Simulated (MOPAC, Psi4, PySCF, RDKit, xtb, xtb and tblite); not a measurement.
Two geometries of SMILES C#CCCS (C4H6S), relaxed at GFN2-xTB with one dihedral held; other torsions can differ between them too.

Structure A

```
11

C      2.2005    -0.1392    -0.3800
C      1.0390    -0.4253    -0.3979
C     -0.3751    -0.7416    -0.3967
C     -1.0960     0.0663     0.6787
S     -2.8861    -0.2960     0.7225
H      3.2226     0.0958    -0.3766
H     -0.7937    -0.5107    -1.3816
H     -0.5103    -1.8104    -0.2091
H     -0.7286    -0.1946     1.6710
H     -0.9669     1.1377     0.5230
H     -3.1506     0.1510    -0.5046
```

Structure B

```
11

C      2.2516    -0.2232    -0.4127
C      1.0788    -0.4618    -0.4117
C     -0.3426    -0.7383    -0.3850
C     -1.1073     0.0339     0.7010
S     -0.4021     1.6638     1.1385
H      3.2784    -0.0118    -0.4399
H     -0.7425    -0.4674    -1.3678
H     -0.5023    -1.8097    -0.2363
H     -2.1264     0.2413     0.3806
H     -1.1405    -0.5420     1.6275
H      0.7972     1.2040     1.4831
```

Problem. Which is lower in energy at the level DF-MP2 (frozen core)/cc-pVTZ // GFN2-xTB run with Psi4, and by how much?

Solution. A is lower, by 3.05 kcal/mol (dihedral C2–C3–C4–S5: 180° in A, 30° in B).

E(B) − E(A) in kcal/mol at the other levels, on the same two geometries: GFN2-xTB (xtb and tblite) 2.34; MMFF94 // GFN2-xTB (RDKit) 4.92; B3LYP/def2-TZVP // GFN2-xTB (Psi4) 3.94; B3LYP-D3(BJ)/def2-TZVP // GFN2-xTB (Psi4) 3.15; PBE/def2-TZVP // GFN2-xTB (Psi4) 3.32; PBE-D3(BJ)/def2-TZVP // GFN2-xTB (Psi4) 2.91; wB97X-D/def2-TZVP // GFN2-xTB (Psi4) 3.41; HF/cc-pVTZ // GFN2-xTB (Psi4) 5.14; UFF // GFN2-xTB (RDKit) 6.16; PM3, restricted, heats of formation // GFN2-xTB (MOPAC) 3.39; PM6, restricted, heats of formation // GFN2-xTB (MOPAC) 1.59; GFN1-xTB // GFN2-xTB (xtb) 2.05; restricted B3LYP/6-31G*, spherical d // GFN2-xTB (PySCF) 3.74; restricted Hartree-Fock/6-31G*, spherical d // GFN2-xTB (PySCF) 4.93; restricted M06-2X/6-31G*, spherical d // GFN2-xTB (PySCF) 2.95; restricted MP2 (frozen core)/6-31G*, spherical d // GFN2-xTB (PySCF) 3.54.
